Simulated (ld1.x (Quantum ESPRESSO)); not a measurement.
europium: RRKJ pseudisation with BP86, scalar-relativistic reference atom.

ld1.x (Quantum ESPRESSO) 7.5 input, shortened:

```
&input
   title='Eu', zed=63., rel=1, dft='BP', iswitch=3,
   config='[Xe] 4f7 5d0 6s2 6p0'
 /
 &inputp
   pseudotype=2, tm=.false., rho0=0.005, lloc=-2, rcloc=1.00,
   nlcc=.false.
 /
4
5S  1  0   2.00   0.00  1.55  1.55  0.0
5P  2  1   6.00   0.00  2.10  2.10  0.0
4D  3  2  10.00   0.00  1.00  1.00  0.0
4F  4  3   7.00   0.00  1.35  1.35  0.0
 &test
   configts(1)='4d10 4f7 5s2 5p6 5d0 6s2 6p0'
 /
```

Occupied shells without a wave of their own: 6s. They enter only through the test configuration that unscreens the potential.

All-electron outer shells of the reference configuration (BP86, scalar-relativistic, ld1.x):

| shell | level (eV) | outermost node (bohr) | outermost maximum (bohr) |
| --- | --- | --- | --- |
| 4s | -347.10 | 0.29 | 0.53 |
| 4p | -258.42 | 0.30 | 0.55 |
| 4d | -134.92 | 0.27 | 0.57 |
| 5s | -44.77 | 0.67 | 1.23 |
| 5p | -23.86 | 0.72 | 1.41 |
| 6s | -3.76 | 1.67 | 3.60 |
| 4f | -2.83 | – | 0.60 |
| 5d | -1.69 | 0.82 | 2.16 |
| 6p | -1.27 | 2.02 | 4.93 |

(1) Does the generator finish with these settings?

Results:

(1) No. ld1.x (Quantum ESPRESSO) 7.5 stopped with "run_pseudo: Errors in PS-KS equation": the pseudo-atom solver did not find the valence states with the expected number of nodes, which is the usual sign of a ghost state. Before that it printed "Warning: n=2, l=0 expected 1 nodes, found 2".

Run time: the run behind this lasted 0.82 s of wall time on one thread (processor not recorded).
